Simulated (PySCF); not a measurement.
**Two-component Hartree-Fock for Ra⁵²⁺ (radium, charge +52)**

Start: [Kr]. Calculated with PySCF 2.14 in an uncontracted even-tempered set (16 s from 8 bohr⁻², ratio 2.8; 14 p from 10 bohr⁻², ratio 2.8; 8 d from 18 bohr⁻², ratio 2.8; 4 f from 48 bohr⁻², ratio 3): generalised Hartree-Fock with the X2C-1e Hamiltonian and a Gaussian nucleus; one run each with spin-orbit coupling (SO) switched off, then screened by Boettger's factors.

```tsv
spinor shell	electrons	ε, spin-free (eV)	ε, screened SO (eV)	weight of nominal j (screened SO)	rms radius, screened SO (bohr)
1s1/2	2	-107359.6	-107299.7	1.000	0.0163
2s1/2	2	-22186.2	-22166.9	1.000	0.0660
2p1/2	2	-19174.8	-21428.9	1.000	0.0555
2p3/2	4	-19174.8	-18344.7	1.000	0.0645
3s1/2	2	-7571.7	-7564.9	1.000	0.167
3p1/2	2	-6705.5	-7240.4	1.000	0.158
3d3/2	4	-5908.1	-5997.1	1.000	0.152
3d5/2	6	-5908.1	-5843.7	1.000	0.156
4s1/2	2	-3532.5	-3530.1	1.000	0.349
4p1/2	2	-3213.2	-3387.7	1.000	0.341
4p3/2	4	-3213.2	-3146.4	1.000	0.367
```

(1) Where does 3p3/2 lie, and what is the 3p spin-orbit splitting (screened SO)?

```
   quantity     spin-free   screened SO
E (hartree)  -22930.35866  -22992.50500
        M_J             0             0
       ⟨J²⟩         0.000         0.000
       ⟨L²⟩         0.000         0.177
       ⟨S²⟩         0.000         0.177
```

Breit and QED terms are absent; they matter most for the inner s and p1/2 levels.

Densities and radii are taken from the X2C orbitals without a picture-change correction, which distorts them close to the nucleus.

Without spin-orbit coupling the j labels of p, d and f shells carry no meaning; the spin-free column gives the mean over the occupied spinors of each nl shell.

Answers

(1) At -6502.0 eV, 738.41 eV above 3p1/2.
